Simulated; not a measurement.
Reactions of CH$_{3}$Cl$_{3}$Sn, SMILES `[CH3][Sn]([Cl])([Cl])[Cl]`.

Computed with an electronic-structure code on PBE0-D4/def2-TZVP structures; ΔE is electronic, products minus reactants. CBS: MP2 limit from def2 TZ/QZ plus the TZ coupled-cluster correction, frozen cores. This one scheme is used for every species. Elements past krypton have def2 core potentials. For Sn outer-core shells are correlated without core-valence functions, which leaves a few kJ/mol of doubt a bond. Each species was taken in one conformer, which may not be the lowest.

(1) Order these by ΔE at CCSD(T)/CBS, lowest first. (Estimate.)
A. `[CH3][Sn]([Cl])([Cl])[Cl]` + `[CH3][SnH]([OH])[SH]` → `[SH][Sn]([Cl])([Cl])[Cl]` + `[CH3][SnH]([CH3])[OH]`
B. `[CH3][Sn]([Cl])([Cl])[Cl]` + `C[Si](C)(Cl)C#N` → `N#[C][Sn]([Cl])([Cl])[Cl]` + `C[Si](C)(C)Cl`
C. `[CH3][Sn]([Cl])([Cl])[Cl]` → `[Cl][Sn][Cl]` + `CCl`
D. `[CH3][Sn]([Cl])([Cl])[Cl]` + `N[Si](N)(O)F` → `[CH3][Sn]([OH])([Cl])[Cl]` + `N[Si](N)(F)Cl`
E. `[CH3][Sn]([Cl])([Cl])[Cl]` + HCl → `[Cl][Sn]([Cl])([Cl])[Cl]` + CH₄
F. `[CH3][Sn]([Cl])([Cl])[Cl]` + `C#CCOC` → `C#[C][Sn]([Cl])([Cl])[Cl]` + `CCOC`

Largest T1 diagnostic: 0.014, for `[Cl][Sn][Cl]`.

Results:

(1) E (-17.6 kcal/mol), F (+0.2 kcal/mol), A (+7.8 kcal/mol), B (+11.6 kcal/mol), D (+16.1 kcal/mol), C (+29.6 kcal/mol).

Wall times of runs on species here (2 to 14 atoms): PBE0-D4/def2-TZVP relaxation (18 runs), 0.65 s to 2.9 min each; PBE0-D4/def2-TZVP vibrational analysis (17 runs), 1.5 s to 5.2 min each. They ran on 2 to 4 threads of various Arm Neoverse and Intel Xeon processors (where recorded). Some hosts were shared, and the program was a development build.
